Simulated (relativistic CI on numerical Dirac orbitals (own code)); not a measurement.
# Fm LXII: sensitivity of the levels to the model

Base calculation: Dirac-Coulomb-Breit CI, KLI orbitals optimised for each configuration, a model potential for QED, unscaled Slater integrals.

Configurations in the expansion (outside the closed core [Ar] 3d10): 4s²4p⁶4d³, 4s²4p⁶4d²4f, 4s²4p⁵4d⁴, 4s4p⁶4d⁴, 4s4p⁶4d³4f, 4s²4p⁶4d4f5s, 4s²4p⁶4d²5s, 4s²4p⁶4d²5p, 4s²4p⁶4d²5d, 4s²4p⁵4d³5s, 4s²4p⁶4d4f², 4s²4p⁶4f³, 4s4p⁶4d4f³, 4s²4p⁶4f²5s, 4s²4p⁶4f²5p, 4s²4p⁶4d5s², 4s²4p⁶4f5s², 4s4p⁶4d4f5s², 4s²4p⁶5s²5p. Double excitations out of closed p, d and f shells are left out; levels of such configurations are missing from the list, as are those of other unlisted configurations, and high levels can miss mixing partners. These lack a partner that the ground configuration has and come out too high: 4s²4p⁶4d²5d, 4s²4p⁵4d³5s.

Variants: (1) configuration mixing switched off. Shifts of the energy above 4s²4p⁶4d³ ²D3/2, in eV, for the lowest level and the first level of each name with at least 55 % of one term (blank where a level changes its place among those of its configuration and J or its character, or is not in the variant):

```csv
Level,Base,Δ(1)
4s²4p⁶4d³ ²D3/2,0.000,0.000
4s²4p⁶4d³ ⁴F5/2,84.911,-0.289
4s²4p⁶4d³ ⁴P1/2,91.613,+0.123
4s²4p⁶4d³ ⁴F7/2,175.113,-0.391
4s²4p⁶4d³ ²P1/2,182.789,+0.149
4s²4p⁶4d³ ²H11/2,184.728,-0.613
4s²4p⁶4d³ ²F7/2,189.481,+0.057
4s²4p⁶4d²4f ⁴I°9/2,388.537,-0.014
4s²4p⁵4d⁴ ²K°15/2,439.838,-0.358
```

At this charge energies of transitions that change n are usually good to better than 1 %, and those within a shell (Δn = 0) to a few per cent.

Ionisation energy from the two ground configurations alone: base 4069.56 eV. The NIST ASD value (theoretical) is 4070 eV.

LS names give the leading component of a level, which can be under half, so a name can repeat, a term be missing and a line seem to break the LS rules.

Time and hardware: two timed runs behind this needed 2.5 s of wall time each, on one thread of Arm Neoverse N1. The hosts were shared with other jobs.
